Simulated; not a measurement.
Ideal-gas functions of `O[Si@@H]1[GaH][Si@H]1F` at 500 K and 1 bar, from a frequency run at PBE0-D4/def2-TZVP.

Molar mass 164.92 g/mol, point group C1 (symmetry number 1), electronic degeneracy 1, moments of inertia 279.601, 291.227, 543.373 u Å². Harmonic wavenumbers (cm⁻¹, unscaled): 57, 122, 141, 201, 274, 324, 337, 402, 438, 459, 539, 630, 741, 816, 864, 913, 926, 1873, 1934, 2216, 3905.

Use S(trans) = R[1.5 ln M + 2.5 ln T − 1.1517]; rotational temperatures θ = 24.2544 K / I; S(rot) = R[ln(√π/σ · √(T³/θAθBθC)) + 1.5]; for each mode x = 1.438777 ν̃/T, S = R[x/(eˣ − 1) − ln(1 − e⁻ˣ)] and H = RT x/(eˣ − 1); 1 cm⁻¹ = 0.0119627 kJ/mol; R = 8.31446 J/(mol·K).

Task: By hand: the entropy, in J/(mol·K).

Result: Translation 183.3. Rotation: θ = 0.0867, 0.0833, 0.0446 K, giving 128.2. Vibration, mode by mode: 23.35, 17.06, 15.87, 12.98, 10.50, 9.19, 8.89, 7.55, 6.92, 6.58, 5.45, 4.42, 3.43, 2.90, 2.60, 2.33, 2.26, 0.24, 0.21, 0.10, 0.00, in all 142.8. Electronic 0.0. Sum 454.3 J/(mol·K).

Task: By hand: H − E and G − E in kJ/mol, counted from the electronic energy.

Result: Zero-point energy ½ × 18112 × 0.0119627 = 108.3; thermal vibration 36.0; translation, rotation and pV give 4 RT = 16.6. H − E = 160.9 kJ/mol, and G − E = 160.9 − 500 × 454.3/1000 = -66.2 kJ/mol.

Vibration gives 31 % of the entropy, 56.3 J/(mol·K) of it from the modes under 150 cm⁻¹: soft modes count most, and the harmonic formula is weakest for them. The sum counts one conformer and one mirror image; others add a mixing term.

Wall-clock times of runs on this molecule (9 atoms): PBE0-D4/def2-TZVP relaxation, 62 s; PBE0-D4/def2-TZVP vibrational analysis, 2.8 min. They ran on 4 threads of Arm Neoverse V1. The hosts were shared with other jobs. The program was a development build.
